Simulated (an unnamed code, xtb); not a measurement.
**Relative energy of two structures of FPSi2**

We compare a, a singlet given by its coordinates, with b, a singlet given by its coordinates. Both are isolated molecules in the gas phase, relaxed with PBE0-D3(BJ)/def2-SVP.

a (Å):

```xyz
4

F    -0.2371   -0.6721    0.6040
P     1.2665    0.6812   -2.1190
Si    0.3030   -0.7237   -0.9168
Si    0.7996   -1.4240   -2.9745
```

Close contacts (Å): F1–Si3 1.61, P2–Si3 2.09, P2–Si4 2.32, Si3–Si4 2.23.

b (Å):

```xyz
4

F    -0.6810    0.3552   -0.7337
P     1.4713   -1.4789   -2.1897
Si   -0.6490   -1.1706   -1.4159
Si    2.0114    0.1596   -1.0462
```

Close contacts (Å): F1–Si3 1.67, P2–Si3 2.28, P2–Si4 2.07.

Energies in hartree; the thermal terms are from PBE0-D3(BJ)/def2-SVP harmonic frequencies (ideal gas, rigid rotor, one conformer each, 600 K, 1 atm) and include the zero-point energy:

|  | a | b |
| --- | --- | --- |
| E, CCSD(T)/def2-TZVPP | −1018.760002 | −1018.747627 |
| zero-point energy | 0.006273 | 0.004971 |
| H(600 K) − E | 0.020471 | 0.020084 |
| G(600 K) − E | −0.061613 | −0.067301 |

Work out ΔE, ΔE₀, ΔH and ΔG for a → b in kcal/mol (1 Eh = 627.51 kcal/mol) and the equilibrium ratio [b]/[a].

1. ΔE = −1018.747627 − (−1018.760002) = +0.012375 Eh = +7.77 kcal/mol.
2. ΔE₀ = ΔE + ΔZPE = +0.012375 + (−0.001302) Eh = +6.95 kcal/mol.
3. ΔH = ΔE + (−0.000387) Eh = +7.52 kcal/mol.
4. ΔG = ΔE + (−0.005688) Eh = +4.20 kcal/mol, so ΔS = (ΔH − ΔG)/T = +23.2 J/(mol K).
5. kT = 1.9001 mEh, so K = [b]/[a] = exp(−ΔG/kT) = exp(−3.52) ≈ 0.03.

Structure a is favoured at this temperature. An error of 1 kcal/mol in ΔG would change K by a factor of 2.3. Large T1 diagnostics make the coupled-cluster value less sure. Mirror images and further conformers aren't counted.

Other levels gave ΔE = +8.2 (PBE0-D3(BJ)/def2-SVP); +5.1 (HF/def2-TZVPP); +10.4 (MP2/def2-TZVPP) kcal/mol. The correlated steps freeze 16 core orbitals. Programs: unnamed code.

The unnamed code was a development build.
